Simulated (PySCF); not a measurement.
The geometry has Td symmetry (within 0.05 Å) and had no frequency check at the DFT level, so a distortion to lower symmetry isn't ruled out.

Excitations are Tamm–Dancoff values on a coarser integration grid. The basis has no diffuse functions, so Rydberg states are missing or too high.

Species: Ge6Si4H16 zinc-blende nanodot `[GeH2]1[SiH]2[GeH2][SiH]3[GeH2][SiH]1[GeH2][SiH]([GeH2]2)[GeH2]3` (charge 0, multiplicity 1).

Question: Predict the LUMO, S1 excitation (TDA), HOMO–LUMO gap and HOMO from PBE0-D3(BJ)/def2-SVP // PBE-D3(BJ)/def2-SVP run with PySCF 2.14.0.

Answer: 
```
Property               Result
-------------------  --------
LUMO                 -0.91 eV
S1 excitation (TDA)   5.83 eV
HOMO–LUMO gap         6.79 eV
HOMO                 -7.70 eV
```
